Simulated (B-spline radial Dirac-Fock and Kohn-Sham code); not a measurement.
## Ra¹⁸⁺: L3-M23M23 lines in intermediate coupling

System: the Ra¹⁸⁺ ion, configuration [Xe] 4f14 5d2.

Model: Dirac-Fock ΔSCF + Breit + QED. Program: a radial B-spline solver. The two-hole levels come from diagonalising the Coulomb interaction among the jj configurations; intensities are independent-particle Coulomb rates. Kinetic energies are from the vacuum level. Correlation energy is missing from these numbers. Open outer shells are spectators and are not coupled to the holes.

```csv
kinetic energy (eV),J,leading jj holes (weight),leading LS term (weight),intensity (%)
5968.0,0,M2M2 (1.00),³P0 (0.65),0.0
6678.0,2,M2M3 (1.00),¹D2 (0.68),32.4
6689.9,1,M2M3 (1.00),³P1 (1.00),14.2
7365.1,0,M3M3 (1.00),¹S0 (0.65),12.6
7388.4,2,M3M3 (1.00),³P2 (0.68),40.8
```

The strongest line, by its leading LS label ³P2, lies at 7388.4 eV. The mean weight of the leading component is 1.00 in jj and 0.73 in LS coupling, so jj labels describe these levels better.

Values without a named source are computed, but for edge energies of neutral atoms, which are taken from tables.
